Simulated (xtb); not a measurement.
C₆H₁₃, charge +1, singlet, from a rough starting geometry (a state made from the parent by changing its charge); xtb with GFN2-xTB.

xtb was given this input:
```
$ xtb mol.xyz --gfn 2 --chrg 1 --opt vtight --json

# file mol.xyz
19

C      2.36548542    -0.36383983     0.84211607
C      1.56580296    -0.15423399    -0.28490022
C      0.48213744     0.67049478    -0.42401022
C     -0.89396111    -0.07653747    -0.52352610
C     -2.02601865     0.84171039    -0.83221904
C     -1.11003419    -0.78907033     0.80546491
H      2.02104850     0.15227686     1.73396816
H      2.61633790    -1.39333749     1.09162772
H      3.41382146     0.02818397     0.62872197
H      1.81923804    -0.80666503    -1.17684443
H      0.37831190     1.40887259     0.39637392
H      0.50030718     1.27405319    -1.39203697
H     -0.81497230    -0.85998430    -1.36933247
H     -2.97200550     0.28197541    -0.90106484
H     -2.11787208     1.63020425    -0.07259934
H     -1.85731259     1.29635638    -1.78931481
H     -1.23387065    -0.13548975     1.58625780
H     -2.13187707    -1.31132104     0.79459890
H     -0.34201465    -1.55956084     1.04509018
```

The log (banner, timings and long lists left out):

```
   ID    Z sym.   atoms
    1    6 C      1-6
    2    1 H      7-19

           -------------------------------------------------
          |                Calculation Setup                |
           -------------------------------------------------

           -------------------------------------------------
          |                 G F N 2 - x T B                 |
           -------------------------------------------------

          ...................................................
          :                      SETUP                      :
          :.................................................:
          :  # basis functions                  37          :
          :  # atomic orbitals                  37          :
          :  # shells                           25          :
          :  # electrons                        36          :
          :  max. iterations                   250          :
          :  Hamiltonian                  GFN2-xTB          :
          :  restarted?                      false          :
          :  GBSA solvation                  false          :
          :  PC potential                    false          :
          :  electronic temp.          300.0000000     K    :
          :  accuracy                    1.0000000          :
          :  -> integral cutoff          0.2500000E+02      :
          :  -> integral neglect         0.1000000E-07      :
          :  -> SCF convergence          0.1000000E-05 Eh   :
          :  -> wf. convergence          0.1000000E-03 e    :
          :  Broyden damping             0.4000000          :
          :  net charge                          1          :
          :  unpaired electrons                  0          :
          ...................................................

 iter      E             dE          RMSdq      gap      omega  full diag
   1    -19.1802264 -0.191802E+02  0.365E+00    3.94       0.0  T
   2    -19.2628051 -0.825786E-01  0.190E+00    1.58       1.0  T
   3    -19.2752914 -0.124863E-01  0.139E+00    2.40       1.0  T
   4    -19.2831044 -0.781302E-02  0.353E-01    1.62       1.0  T
   5    -19.2853292 -0.222477E-02  0.122E-01    1.82       1.0  T
   6    -19.2854741 -0.144920E-03  0.531E-02    1.80       1.0  T
   7    -19.2854775 -0.338836E-05  0.125E-02    1.81       1.8  T
   8    -19.2854778 -0.341814E-06  0.366E-03    1.82       6.3  T
   9    -19.2854780 -0.181400E-06  0.698E-04    1.81      32.9  T
  10    -19.2854780 -0.178116E-08  0.288E-04    1.81      79.6  T

   *** convergence criteria satisfied after 10 iterations ***

         :::::::::::::::::::::::::::::::::::::::::::::::::::::
         ::                     SUMMARY                     ::
         :::::::::::::::::::::::::::::::::::::::::::::::::::::
         :: total energy             -18.975733264119 Eh    ::
         :: gradient norm              0.151594499703 Eh/a0 ::
         :: HOMO-LUMO gap              1.814001953514 eV    ::
         ::.................................................::
         :: SCC energy               -19.285446471275 Eh    ::
         :: -> isotropic ES            0.091106014378 Eh    ::
         :: -> anisotropic ES         -0.013537837458 Eh    ::
         :: -> anisotropic XC          0.017188906555 Eh    ::
         :: -> dispersion             -0.009478232007 Eh    ::
         :: repulsion energy           0.309713207155 Eh    ::
         :: add. restraining           0.000000000000 Eh    ::
         :: total charge               1.000000000000 e     ::
         :::::::::::::::::::::::::::::::::::::::::::::::::::::

      -----------------------------------------------------------
     |                   =====================                   |
     |                        A N C O P T                        |
     |                   =====================                   |
     |               Approximate Normal Coordinate               |
     |                Rational Function Optimizer                |
      -----------------------------------------------------------
      -----------------------------------------------------------
     |                   =====================                   |
     |                        A N C O P T                        |
     |                   =====================                   |
     |               Approximate Normal Coordinate               |
     |                Rational Function Optimizer                |
      -----------------------------------------------------------

          ...................................................
          :                      SETUP                      :
          :.................................................:
          :   optimization level         verytight          :
          :   max. optcycles                   380          :
          :   ANC micro-cycles                  20          :
          :   degrees of freedom                51          :
          :.................................................:
          :   RF solver                   davidson          :
          :   write xtbopt.log                true          :
          :   linear?                        false          :
          :   energy convergence         0.1000000E-06 Eh   :
          :   grad. convergence          0.2000000E-03 Eh/α :
          :   maxmium RF displ.          1.0000000          :
          :   Hlow (freq-cutoff)         0.1000000E-01      :
          :   Hmax (freq-cutoff)         5.0000000          :
          :   S6 in model hess.         20.0000000          :
          ...................................................

generating ANC from exact Hessian ...
Using Lindh-Hessian (1995)
 Shifting diagonal of input Hessian by    7.7510505104113388E-003
 Lowest  eigenvalues of input Hessian
    0.000000    0.000000    0.000000    0.000000    0.000000    0.000000
    0.010000    0.010634    0.013219    0.016490    0.017200    0.018935
[...]
 * total energy  :   -18.9932246 Eh     change       -0.2673475E-05 Eh
 * total energy  :   -18.9932266 Eh     change       -0.2028786E-05 Eh
 * total energy  :   -18.9932288 Eh     change       -0.2235269E-05 Eh
 * total energy  :   -18.9932313 Eh     change       -0.2467590E-05 Eh
 * total energy  :   -18.9932331 Eh     change       -0.1832145E-05 Eh
 * total energy  :   -18.9932340 Eh     change       -0.8719161E-06 Eh
 * total energy  :   -18.9932342 Eh     change       -0.1697890E-06 Eh
 * total energy  :   -18.9932345 Eh     change       -0.3192546E-06 Eh
 * total energy  :   -18.9932347 Eh     change       -0.2031675E-06 Eh
 * total energy  :   -18.9932349 Eh     change       -0.2034851E-06 Eh
 * total energy  :   -18.9932349 Eh     change        0.5968516E-08 Eh
 * total energy  :   -18.9932350 Eh     change       -0.7060343E-07 Eh
   *** GEOMETRY OPTIMIZATION CONVERGED AFTER 26 ITERATIONS ***
         :: total energy             -18.993234983824 Eh    ::
[...]
       ...           ...                  ...                  ...
         6        2.0000           -0.7299295             -19.8624
         7        2.0000           -0.7169697             -19.5097
         8        2.0000           -0.7026135             -19.1191
         9        2.0000           -0.6951800             -18.9168
        10        2.0000           -0.6724631             -18.2987
        11        2.0000           -0.6635577             -18.0563
        12        2.0000           -0.6564204             -17.8621
        13        2.0000           -0.6404709             -17.4281
        14        2.0000           -0.6286755             -17.1071
        15        2.0000           -0.6117458             -16.6464
        16        2.0000           -0.6060812             -16.4923
        17        2.0000           -0.6012423             -16.3606
        18        2.0000           -0.5953979             -16.2016 (HOMO)
        19                         -0.5234605             -14.2441 (LUMO)
        20                         -0.1618740              -4.4048
        21                         -0.0787001              -2.1415
        22                         -0.0662805              -1.8036
        23                         -0.0482332              -1.3125
        24                         -0.0391882              -1.0664
        25                         -0.0206809              -0.5628
        26                         -0.0097270              -0.2647
        27                          0.0007922               0.0216
        28                          0.0050368               0.1371
        29                          0.0295699               0.8046
       ...                                ...                  ...
        37                          0.2157044               5.8696
      -------------------------------------------------------------
                  HL-Gap            0.0719374 Eh            1.9575 eV
             Fermi-level           -0.5594292 Eh          -15.2228 eV

     #   Z          covCN         q      C6AA      α(0)
     1   6 C        3.754    -0.135    23.154     6.861
     2   6 C        2.892     0.082    26.166     8.387
     3   6 C        3.795    -0.072    21.885     6.662
     4   6 C        3.844     0.023    20.149     6.385
     5   6 C        3.756    -0.128    23.007     6.839
     6   6 C        3.755    -0.129    23.036     6.844
     7   1 H        0.925     0.119     1.623     1.992
     8   1 H        0.924     0.151     1.382     1.838
     9   1 H        0.923     0.182     1.194     1.709
    10   1 H        0.925     0.121     1.605     1.981
    11   1 H        0.925     0.111     1.689     2.032
    12   1 H        0.924     0.138     1.473     1.898
    13   1 H        0.924     0.072     2.063     2.246
    14   1 H        0.925     0.097     1.810     2.104
    15   1 H        0.925     0.075     2.027     2.227
    16   1 H        0.925     0.071     2.078     2.254
    17   1 H        0.925     0.072     2.064     2.247
    18   1 H        0.925     0.094     1.845     2.124
    19   1 H        0.925     0.055     2.261     2.351

 Mol. C6AA /au·bohr⁶  :       2105.524962
 Mol. C8AA /au·bohr⁸  :      45800.472174
 Mol. α(0) /au        :         68.981868

Wiberg/Mayer (AO) data.
largest (>0.10) Wiberg bond orders for each atom

 ---------------------------------------------------------------------------
     #   Z sym  total        # sym  WBO       # sym  WBO       # sym  WBO
 ---------------------------------------------------------------------------
     1   6 C    3.980 --     2 C    1.234     7 H    0.964     8 H    0.891
                             9 H    0.830
     2   6 C    3.851 --     3 C    1.293     1 C    1.234    10 H    0.954
                             4 C    0.124
     3   6 C    3.977 --     2 C    1.293    11 H    0.956    12 H    0.905
                             4 C    0.749
     4   6 C    3.943 --     6 C    1.024     5 C    1.009    13 H    0.967
                             3 C    0.749     2 C    0.124
     5   6 C    3.977 --     4 C    1.009    15 H    0.981    16 H    0.981
                            14 H    0.945
     6   6 C    3.986 --     4 C    1.024    19 H    0.983    17 H    0.978
                            18 H    0.954
     7   1 H    0.986 --     1 C    0.964
     8   1 H    0.973 --     1 C    0.891
     9   1 H    0.960 --     1 C    0.830
    10   1 H    0.985 --     2 C    0.954
    11   1 H    0.988 --     3 C    0.956
    12   1 H    0.981 --     3 C    0.905
    13   1 H    0.995 --     4 C    0.967
    14   1 H    0.985 --     5 C    0.945
    15   1 H    0.994 --     5 C    0.981
    16   1 H    0.995 --     5 C    0.981
    17   1 H    0.995 --     6 C    0.978
    18   1 H    0.990 --     6 C    0.954
    19   1 H    0.997 --     6 C    0.983
 ---------------------------------------------------------------------------

Topologies differ in total number of bonds
Writing topology from bond orders to xtbtopo.mol

molecular dipole:
                 x           y           z       tot (Debye)
 q only:        1.478      -0.032      -0.006
   full:        1.625      -0.078      -0.102       4.143
molecular quadrupole (traceless):
                xx          xy          yy          xz          yz          zz
 q only:       11.584      -2.896      -6.469       3.841      -1.915      -5.114
  q+dip:       10.939      -3.363      -6.455       3.174      -0.709      -4.483
   full:       11.510      -2.576      -6.349       3.136      -1.362      -5.161

optimized geometry written to: xtbopt.xyz

           -------------------------------------------------
          | TOTAL ENERGY              -18.993234983824 Eh   |
          | GRADIENT NORM               0.000075694309 Eh/α |
          | HOMO-LUMO GAP               1.957514947601 eV   |
           -------------------------------------------------

normal termination of xtb
```
